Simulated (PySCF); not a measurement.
Molecule: SMILES CN1CCCC1=O, C₅H₉NO.

Molfile (atoms numbered from 1):
```
C5H9NO
     RDKit          3D

 16 16  0  0  0  0  0  0  0  0999 V2000
    2.1433   -0.0668    0.2900 C   0  0  0  0  0  0  0  0  0  0  0  0
    0.7241   -0.0946    0.1039 N   0  0  0  0  0  0  0  0  0  0  0  0
    0.0220    0.8432   -0.7372 C   0  0  0  0  0  0  0  0  0  0  0  0
   -1.3936    0.2595   -0.8117 C   0  0  0  0  0  0  0  0  0  0  0  0
   -1.5268   -0.5342    0.4833 C   0  0  0  0  0  0  0  0  0  0  0  0
   -0.0965   -0.8950    0.8511 C   0  0  0  0  0  0  0  0  0  0  0  0
    0.2689   -1.7091    1.6697 O   0  0  0  0  0  0  0  0  0  0  0  0
    2.4811    0.9040    0.6941 H   0  0  0  0  0  0  0  0  0  0  0  0
    2.6773   -0.2505   -0.6575 H   0  0  0  0  0  0  0  0  0  0  0  0
    2.3984   -0.8587    1.0076 H   0  0  0  0  0  0  0  0  0  0  0  0
    0.0288    1.8587   -0.2925 H   0  0  0  0  0  0  0  0  0  0  0  0
    0.5003    0.9218   -1.7278 H   0  0  0  0  0  0  0  0  0  0  0  0
   -1.4648   -0.4189   -1.6757 H   0  0  0  0  0  0  0  0  0  0  0  0
   -2.1598    1.0363   -0.9382 H   0  0  0  0  0  0  0  0  0  0  0  0
   -1.9358    0.0722    1.3092 H   0  0  0  0  0  0  0  0  0  0  0  0
   -2.1446   -1.4391    0.4115 H   0  0  0  0  0  0  0  0  0  0  0  0
  1  2  1  0
  2  3  1  0
  3  4  1  0
  4  5  1  0
  5  6  1  0
  6  7  2  0
  6  2  1  0
  1  8  1  0
  1  9  1  0
  1 10  1  0
  3 11  1  0
  3 12  1  0
  4 13  1  0
  4 14  1  0
  5 15  1  0
  5 16  1  0
M  END
```

Geometry PBE0-D3(BJ)/def2-SVP throughout; GIAO in PySCF 2.14, gas phase, one conformer, non-relativistic; equivalent atoms averaged; basis pcSseg-1.

(1) How do the absolute shieldings σ depend on the functional? (a selection of nuclei; ppm; last column core-seconds on shared hosts with different chips, so compare them loosely)

(2) Which nucleus among those listed moves most, in ppm?

Results:

(1) 
```
functional                    kind    C6     C3     C5     C1     N2     O7  H8/H9/H10  H15/H16  H13/H14  core-s
        HF            Hartree–Fock   8.8  147.1  161.8  164.2  161.4  -44.7      28.90    29.69    30.03     7.1
       PBE                     GGA  12.1  127.9  147.2  151.2  126.4  -53.7      28.44    29.20    29.44      24
      BP86                     GGA  11.4  127.7  147.0  150.5  126.3  -51.5      28.50    29.27    29.51      24
      OPBE                     GGA  24.4  135.2  153.6  156.6  134.8  -38.1      28.50    29.22    29.48      26
       KT3                     GGA  23.4  131.7  151.0  153.4  134.2  -31.5      28.56    29.37    29.59      26
     B3LYP           global hybrid   4.9  128.1  146.4  150.4  129.2  -61.8      28.61    29.39    29.66      30
      PBE0           global hybrid  10.9  134.7  152.6  155.9  136.1  -56.3      28.51    29.27    29.54      32
 BHandHLYP           global hybrid   4.5  135.6  152.4  155.9  141.2  -60.4      28.66    29.44    29.74      18
 CAM-B3LYP  range-separated hybrid   3.6  132.7  150.0  154.3  137.0  -61.8      28.56    29.33    29.61      24
   wB97X-D  range-separated hybrid   8.7  135.3  152.5  155.8  139.1  -55.1      28.62    29.38    29.68      21
```

(2) N2 (amide-type nitrogen): from 126.3 ppm with BP86 to 161.4 ppm with HF. The smallest spread is 0.46 ppm, at H8/H9/H10. Proton shifts span only some 12 ppm, so a few tenths of a ppm matter as much there as several ppm in carbon.
